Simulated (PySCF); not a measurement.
# Nuclear repulsion and electron count by hand

System: F$_{2}$, singlet, geometry from GFN2-xTB. Level: MP2/6-31G* run with PySCF. Sums are taken with unrounded values, so a last digit can differ.

Coordinates (Å):

```
atom        x        y         z
----  -------  -------  --------
F1    0.00000  0.00000  -0.70158
F2    0.00000  0.00000   0.70158
```

Work out the nuclear repulsion energy and the numbers of alpha and beta electrons.

In atomic units each pair adds Z_i Z_j / r_ij, with r in bohr (1 bohr = 0.529177 Å).
| pair | r (Å) | r (bohr) | Z_i Z_j | term (Eh) |
|---|---|---|---|---|
| F1-F2 | 1.4032 | 2.6516 | 81 | 30.5476 |
The sum is 30.5476 Eh; PySCF gives 30.5476 Eh. The atomic numbers add up to 18, so at charge +0 there are 18 electrons; multiplicity 1 means 0 unpaired, so 9 alpha and 9 beta.
